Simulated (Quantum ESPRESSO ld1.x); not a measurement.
The numbers below are computed, except where a source is named.
Task: These are the eigenvalues of the occupied orbitals of an atom or ion with whole-number occupations (eV). Code: ld1.x of Quantum ESPRESSO 7.5. Model: Dirac Kohn-Sham, BLYP, spin-unpolarised, spherical densities, point nucleus.

| orbital | eigenvalue |
|---|---|
| 1s1/2 | -106937.124 |
| 2s1/2 | -19749.519 |
| 2p1/2 | -19020.800 |
| 2p3/2 | -15768.510 |
| 3s1/2 | -4950.755 |
| 3p1/2 | -4620.801 |
| 3p3/2 | -3878.146 |
| 3d3/2 | -3350.845 |
| 3d5/2 | -3197.716 |
| 4s1/2 | -1256.828 |
| 4p1/2 | -1109.935 |
| 4p3/2 | -919.640 |
| 4d3/2 | -684.270 |
| 4d5/2 | -649.013 |
| 4f5/2 | -340.553 |
| 4f7/2 | -331.671 |
| 5s1/2 | -297.454 |
| 5p1/2 | -242.150 |
| 5p3/2 | -199.243 |
| 5d3/2 | -118.587 |
| 5d5/2 | -112.311 |
| 6p1/2 | -56.042 |
| 6p3/2 | -47.972 |
| 7p1/2 | -19.933 |

Which element is it, and in what charge state? The configuration may be excited. Open shells, if any, fill j = l - 1/2 first.

Result: Z = 89, actinium, charge +3: Ac3+ in [Xe] 4f14 5d10 6p6 7p2. The list shows which subshells hold electrons but not how many an open one holds; the 1s level, -3929.9 hartree, gives Z - s = 88.7 by -(Z - s)^2/2, which with screening and relativity narrows Z to a few neighbours, and the depths of the outer levels then fix element, charge and occupations together.

Run time: the calculation behind this took 2 s of wall time on one thread (processor not recorded).
